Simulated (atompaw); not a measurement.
## Cutoff test, cobalt (Co), PAW (atompaw)

| Property | Result |
| --- | --- |
| Element | Co |
| Generator | atompaw 4.2.0.5 |
| Type | PAW |
| Functional | PBEsol |
| Relativity | scalar-relativistic |
| Frozen core | [Ar] |
| Valence charge | 9 |
| Reference configuration | 3d7 4s1 4p1 |
| Partial waves | 4s (bound): rc 1.75 bohr; 4s channel at -0.05 Ry: rc 1.75 bohr; 4p (bound): rc 2.25 bohr; 4p channel at 0.6 Ry: rc 2.25 bohr; 3d (bound): rc 1.25 bohr; 3d channel at 3.4 Ry: rc 1.25 bohr |
| Local potential | bessel scheme, radius 1.85 bohr |
| Core correction | smooth core density matched at 1.50 bohr |
| Augmentation charge | gaussian compensation charge, radius 1.75 bohr; PAW radius 2.25 bohr; waves and projectors: custom rrkj vanderbiltortho |

The pseudo-atom Hamiltonian at the reference potential is diagonalised in spherical Bessel functions j_l(qr) that vanish at 20 bohr, with q² up to the cutoff. All-electron valence levels (Ry): 4s -0.4876, 4p -0.1556, 3d -0.7370.

How do the lowest levels (Ry) of each channel move with the cutoff, and are there ghosts?

```
cutoff (Ry)     s #1     s #2     p #1    p #2     d #1    f #1  Σ f·Δε (mRy)
          8  -1.7288  -0.4621  -0.1555  0.0239   0.0340  0.0948        5423.2
         15  -3.2810  -0.4873  -0.1556  0.0238   0.0148  0.0948        5263.2
         25  -3.4371  -0.4875  -0.1556  0.0238  -0.3518  0.0948        2697.2
         40  -3.4687  -0.4876  -0.1556  0.0238  -0.6707  0.0948         464.3
         55  -3.4710  -0.4876  -0.1556  0.0238  -0.7286  0.0948          59.5
         80  -3.4739  -0.4876  -0.1556  0.0238  -0.7361  0.0948           6.7
        110  -3.4750  -0.4876  -0.1556  0.0238  -0.7369  0.0948           1.3
        160  -3.4753  -0.4876  -0.1556  0.0238  -0.7370  0.0948           0.3
        400  -3.4756  -0.4876  -0.1556  0.0238  -0.7371  0.0948           0.0
```

Result: ghost state, extra bound levels that the all-electron valence spectrum of the same l lacks: s at -47.3 eV (a true bound ghost makes a file unfit for plane-wave use); 10 mRy is reached at 70 Ry and 1 mRy at 120 Ry.

The atompaw run behind this took 8 s (wall time) on one thread (processor not recorded).
